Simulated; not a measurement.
PBE against PBE0 for GeCl2(OH)2, multiplicity 1. Each level is taken at its own relaxed geometries (where no basis is named, def2-TZVP; DFT functionals carry a dispersion term only where D3 is named).

The structure compared is the lowest at PBE0 among those that both levels reach and that pass the checks made (modes over 15 cm⁻¹, clear bonding, no singlet with degenerate open orbitals and, where defined, T1 under 0.022 for singlets or 0.03 for open shells and <S²> within 0.1 of the pure value). Its geometry at PBE0:

```xyz
7

Ge     0.0896     0.0896     0.0000
Cl     1.6815     0.2805    -1.4077
Cl     0.2805     1.6815     1.4077
O     -1.4391     0.1254    -0.8354
H     -1.4201     0.6823    -1.6187
O      0.1254    -1.4391     0.8354
H      0.6823    -1.4201     1.6187
```
Charge 0, spin multiplicity 1.

| quantity | PBE | PBE0 | PBE − PBE0 |
|---|---|---|---|
| C2v saddle (mode on H atoms) above the C2 minimum (kcal/mol) | 0.1 | 0.1 | 0.0 |
| [OH][Ge]([OH])([Cl])[Cl] (C1) above [OH][Ge]([OH])([Cl])[Cl] (C2) [another conformation, H–O–Ge–O torsions 35/161° against 153°] (kcal/mol) | 0.3 | 0.2 | +0.1 |
| Cs saddle (mode on H atoms) above the C1 minimum (kcal/mol) | 0.2 | 0.1 | +0.1 |
| mean Cl–Ge bond (Å) | 2.159 | 2.134 | +0.025 |
| mean O–Ge bond (Å) | 1.768 | 1.742 | +0.025 |
| mean O–H bond (Å) | 0.974 | 0.961 | +0.012 |
| highest mode (cm⁻¹) | 3718 | 3888 | -170 |
| harmonic zero-point energy (kcal/mol) | 18.34 | 19.11 | -0.78 |

Energy differences are electronic, without zero-point terms. The ab initio and DFT runs are restricted. Only some starts were tried; other isomers or loose complexes may lie lower. Modes are matched by rank, not by symmetry. 

PBE0 is itself an approximate functional, so these are differences between two approximations. Differences are taken before rounding.
Bonds are judged by distance (1.2 times the sum of covalent radii, 1.32 for bridging hydrogen, 1.5 where pieces are held stiffly; atoms across a flat four-ring of two O, N, S or halogen bridges, and doubly bridged s-block atoms, are not joined).
